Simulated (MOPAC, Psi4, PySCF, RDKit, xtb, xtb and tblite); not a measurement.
Two geometries of SMILES s1c(ccc1C=C)O (C6H6OS), relaxed at GFN2-xTB with one dihedral held; other torsions can differ between them too.

Structure A

```
14

C      2.6105     0.9513    -0.0186
C      1.8696    -0.1156     0.2664
C      0.4457    -0.2031     0.1007
C     -0.3579    -1.2731     0.3788
C     -1.7227    -1.0477     0.1075
C     -1.9497     0.2036    -0.3796
O     -3.1169     0.7777    -0.7504
S     -0.5001     1.1354    -0.5177
H      2.1667     1.8527    -0.4077
H      3.6759     0.9564     0.1270
H      2.3303    -1.0145     0.6571
H      0.0186    -2.2019     0.7693
H     -2.4981    -1.7772     0.2657
H     -3.8419     0.1542    -0.6240
```

Structure B

```
14

C      2.6118     0.9561    -0.0077
C      1.8693    -0.1096     0.2774
C      0.4470    -0.2001     0.0975
C     -0.3568    -1.2701     0.3771
C     -1.7209    -1.0452     0.1048
C     -1.9516     0.2099    -0.3711
O     -3.1195     0.7797    -0.7511
S     -0.4947     1.1309    -0.5371
H      2.1711     1.8539    -0.4083
H      3.6754     0.9642     0.1505
H      2.3269    -1.0051     0.6794
H      0.0190    -2.1965     0.7737
H     -2.4965    -1.7740     0.2638
H     -3.7370     0.1061    -1.0589
```

**Question.** Which is lower in energy at the level Psi4 with PBE0-D3(BJ)/def2-SVP // GFN2-xTB, and by how much?

**Answer.** A is lower, by 0.62 kcal/mol (dihedral S8–C6–O7–H14: 180° in A, 150° in B).

E(B) − E(A) in kcal/mol at the other levels, on the same two geometries: GFN2-xTB (xtb and tblite) 0.77; MMFF94 // GFN2-xTB (RDKit) 1.47; PBE0/def2-SVP // GFN2-xTB (Psi4) 0.62; PBE/def2-SVP // GFN2-xTB (Psi4) 0.69; PBE-D3(BJ)/def2-SVP // GFN2-xTB (Psi4) 0.69; UFF // GFN2-xTB (RDKit) 1.59; PM6, restricted, heats of formation // GFN2-xTB (MOPAC) 0.66; PM7, restricted, heats of formation // GFN2-xTB (MOPAC) 0.69; GFN1-xTB // GFN2-xTB (xtb) 0.70; restricted B3LYP/6-31G*, spherical d, density fitting // GFN2-xTB (PySCF) 0.57; restricted B3LYP/LANL2DZ, with its core potentials past Ne // GFN2-xTB (PySCF) 0.38; restricted Hartree-Fock/6-31G*, spherical d, density fitting // GFN2-xTB (PySCF) 0.54; restricted LDA (SVWN5)/6-31G*, spherical d, density fitting // GFN2-xTB (PySCF) 0.66.
